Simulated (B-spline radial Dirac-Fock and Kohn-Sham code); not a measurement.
## Neutral thorium: differential elastic cross section for electrons at 100 keV

Model: relativistic (Dirac) partial waves in the static field of the Dirac-Fock atom with Furness-McCarthy exchange, without polarisation or absorption potentials. Program: an atomic code on a B-spline grid.

Input file task.json (cfg lists n, l and occupation; rrms is the nuclear radius in fm):

```json
{"items": [{
  "Z": 90,
  "q": 0,
  "cfg": [[1, 0, 2], [2, 0, 2], [2, 1, 6], [3, 0, 2], [3, 1, 6], [3, 2, 10], [4, 0, 2], [4, 1, 6], [4, 2, 10], [4, 3, 14], [5, 0, 2], [5, 1, 6], [5, 2, 10], [6, 0, 2], [6, 1, 6], [6, 2, 2], [7, 0, 2]],
  "A": 232,
  "rrms": 5.7848,
  "do": "elastic",
  "energies": [[100000, 0]],
  "theta": [0, 1, 2, 3, 5, 7, 10, 15, 20, 25, 30, 40, 50, 60, 70, 80, 90, 100, 110, 120, 130, 140, 150, 160, 170, 180]
}]}
```

Command: `python xray2_run.py task.json out`

```tsv
θ (°)	dσ/dΩ (a₀²/sr)	Sherman function
0	1770	0.000
1	225	0.000
2	43.8	0.000
3	14.3	0.000
5	3.09	0.000
7	1.06	0.000
10	0.332	0.000
15	0.0850	0.002
20	0.0307	0.008
25	0.0140	0.018
30	0.00744	0.030
40	0.00280	0.049
50	0.00139	0.038
60	0.000829	-0.014
70	0.000555	-0.099
80	0.000401	-0.201
90	0.000307	-0.304
100	0.000245	-0.393
110	0.000204	-0.458
120	0.000175	-0.488
130	0.000155	-0.481
140	0.000140	-0.436
150	0.000131	-0.358
160	0.000125	-0.254
170	0.000121	-0.132
180	0.000120	0.000
```

The total elastic cross section is 1.16 a₀², the first transport cross section 0.00652 a₀² and the second, weighted with (3/2) sin²θ, 0.0139 a₀². The mean deflection is ⟨1 − cos θ⟩ = 0.00563, and 0.10 % of the collisions scatter beyond 90°.

Phase shifts modulo π (rad) for κ = −1 to −5: 1.540, 0.261, -0.369, -0.773, -1.065.

Values without a named source are computed, but for edge energies of neutral atoms, which are taken from tables.
